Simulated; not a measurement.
The gradient vanishes at this geometry of SiCl2(CH3)2 (point group Cs).

```xyz
11

Si    -0.4784     0.0000    -0.4025
C     -0.7113     0.0000     1.4348
H     -1.7724     0.0000     1.6898
H     -0.2486    -0.8877     1.8734
H     -0.2486     0.8877     1.8734
C      1.3022     0.0000    -0.9478
H      1.9637     0.0000    -0.0780
H      1.5231    -0.8850    -1.5464
H      1.5231     0.8850    -1.5464
Cl    -1.4265     1.6588    -1.1753
Cl    -1.4265    -1.6588    -1.1753
```
Charge 0, spin multiplicity 1.

Question: Minimum or saddle, according to PBE0/def2-TZVP, restricted as run?

Answer: First-order saddle, 161i cm⁻¹. Harmonic wavenumbers (cm⁻¹): 161i, 161, 173, 175, 227, 228, 246, 470, 546, 691, 716, 756, 808, 839, 852, 1279, 1283, 1441, 1444, 1446, 1450, 3053, 3061, 3138, 3145, 3152, 3158. The lowest imaginary mode moves mainly H8, H9, H7. Stepping along it and relaxing lowers the energy by 6.45 kJ/mol: the bonds are kept, in a shape that is tetrahedral (that point against this one: another conformation, C–Si–C–H torsions 60/180° against 0/60/120/180°), and the point group is then C2v (minimum).
